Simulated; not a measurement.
The numbers below are computed, except where a source is named.
Orbital eigenvalues (eV) of neutral fermium, [Rn] 5f12 7s2, at several levels of relativity; Dirac values are averaged over j with weights 2j + 1. Spin-unpolarised spherical Kohn-Sham, LDA (Slater exchange, Perdew-Wang correlation), point nucleus unless stated (finite: rms radius 5.8852 fm), a radial shooting solver on a logarithmic mesh with Libxc functionals. A level marked "c x" has the speed of light scaled by that factor and shares open shells by 2j + 1; other Dirac levels either fill j = l - 1/2 first or share by 2j + 1.

| shell | non-rel. | scalar-rel. | scalar-rel., finite nucleus | Dirac, low j first | change of magnitude, last against first (%) |
|---|---|---|---|---|---|
| 4p | -1279.2 | -1421.3 | -1421.6 | -1453.4 | +13.62 |
| 4d | -1001.8 | -996.65 | -996.84 | -991.95 | -0.98 |
| 4f | -613.47 | -566.79 | -566.95 | -563.17 | -8.20 |
| 5s | -308.42 | -437.52 | -436.03 | -434.88 | +41.00 |
| 5p | -248.03 | -282.07 | -282.16 | -290.80 | +17.25 |
| 5d | -140.63 | -136.51 | -136.57 | -135.67 | -3.53 |
| 6s | -39.403 | -60.363 | -60.087 | -59.923 | +52.08 |
| 6p | -23.213 | -25.132 | -25.162 | -26.792 | +15.42 |
| 5f | -14.128 | -5.1336 | -5.1701 | -4.8810 | -65.45 |
| 7s | -3.4622 | -4.2573 | -4.2458 | -4.2713 | +23.37 |
| 6d (empty) | -2.4552 | -0.67057 | -0.68416 | -0.71841 | -70.74 |
| 7p (empty) | -1.3803 | -0.88453 | -0.89250 | -0.96795 | -29.88 |

Time and hardware: 4 timed runs behind this took 0.17 to 0.32 s of wall time each, on one thread (processor not recorded).
